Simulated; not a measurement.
The geometry has C3v symmetry (within 0.05 Å) and had no frequency check at the DFT level, so a distortion to lower symmetry isn't ruled out.

Z-matrix (Å, degrees):
```
Si
O 1 1.6830
Si 2 1.6732 1 117.62
O 3 1.6771 2 105.57 1 -55.68
O 3 1.6771 2 105.57 1 55.68
Si 5 1.6771 3 116.82 2 -55.51
O 6 1.6732 5 105.57 3 55.51
O 6 1.6771 7 105.57 1 55.68
Si 8 1.6771 6 116.82 7 -55.51
O 9 1.6732 8 105.57 6 55.51
H 3 1.4645 2 113.33 1 180.00
H 6 1.4645 7 113.33 1 180.00
H 9 1.4645 10 113.33 1 180.00
C 1 1.8348 2 113.84 3 -180.00
H 14 1.1007 1 110.21 2 179.38
H 14 1.1007 15 108.72 1 120.90
H 14 1.1007 15 108.72 16 118.20
```
Charge 0, multiplicity 1.

Computed with frozen-core CCSD(T)/def2-SVP // B3LYP-D3(BJ)/def2-SVP.

```
Quantity                         Value
----------------------  --------------
HF energy               -1646.12712 Ha
MP2 correlation energy     -1.56940 Ha
```

**Question.** Estimate the CCSD correlation energy, the (T) correction, the total energy and the T1 diagnostic.

**Answer.** 
```
Property                          Value
-----------------------  --------------
CCSD correlation energy     -1.61858 Ha
(T) correction              -0.04333 Ha
CCSD(T) total energy     -1647.78903 Ha
T1 diagnostic                     0.013
```
